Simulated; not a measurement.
Es29+, 70 electrons, occupied as [Xe] 4f14 5d2 (the NIST ground configuration). Method: scalar-relativistic Kohn-Sham, PBE, spin-polarised, spherical densities, finite nucleus; open shells are filled with parallel spins first (spin-orbit coupling, left out, can overturn this in heavy ions); Fermi nuclear charge, rms radius 5.85 fm (estimated from 0.836 A^(1/3) + 0.57 fm); computed with a radial shooting solver on a logarithmic mesh with Libxc functionals.

Radial electron density D(r) = 4 pi r^2 rho(r):

r (bohr)  D(r) (e/bohr)  spin D(r)
0.001905          66.87  -0.000493
0.002481          85.78  -0.000612
0.003205          105.6  -0.000723
0.004173          125.1  -0.000811
0.005434          140.1  -0.000846
0.007075          146.7  -0.000799
0.009213          143.2  -0.000585
0.012             133.2   0.000234
0.01562           127.6    0.00356
0.02034           139.4     0.0159
0.02649           169.8     0.0549
0.03449           196.4      0.157
0.04491           190.8      0.366
0.05848           162.6      0.667
0.07554           161.1      0.853
0.09836           189.8      0.603
0.1281            178.3     0.0532
0.1668            129.1      0.281
0.2172            129.2       1.43
0.2828            137.5       1.19
0.3682            88.34    -0.0318
0.4794            45.97       1.92
0.6243            28.80       4.51
0.8129            10.85       2.84
1.059             1.518      0.578
1.378           0.06169     0.0330
1.795         0.0005427   0.000385

D(r) has 4 maxima, at r = 0.00736, 0.0380, 0.107, 0.261 bohr, and minima at 0.0153, 0.0670, 0.188 bohr, inside which lie 1.81, 10.70, 30.20 electrons.

Timing: the run behind this took 0.29 s of wall time on one thread (processor not recorded).
